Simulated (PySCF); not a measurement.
Cost against size for one kind of job: PySCF, GIAO PBE0/pcSseg-1 NMR shielding, non-relativistic, gas phase; work: shieldings, charges and field gradients. Hardware: one thread, Arm Neoverse N1, no GPU, shared host. Times come from a shared host and carry two figures at best.

```csv
species (SMILES),atoms,electrons,basis functions,SCF cycles,wall time
O[Si](O)(O)O,9,50,112,11,?
C[Si@@H](C#N)O[SiH3],13,62,151,14,?
FCSCC[SiH3],15,66,161,12,35 s
CC#[C][AlH2-][CH2]SC,17,70,183,14,41 s
COCP(C)CP,19,74,193,14,49 s
CCN[B@@H-]([NH3+])B(Cl)Cl,18,80,200,14,67 s
```

**Question.** Estimate the withheld figures.

**Answer.** `O[Si](O)(O)O`: 11 s; `C[Si@@H](C#N)O[SiH3]`: 25 s.

**Question.** Which species took longest, and how many times the shortest run?

**Answer.** `CCN[B@@H-]([NH3+])B(Cl)Cl`, at 67 s: about 6.1 times the shortest (11 s).
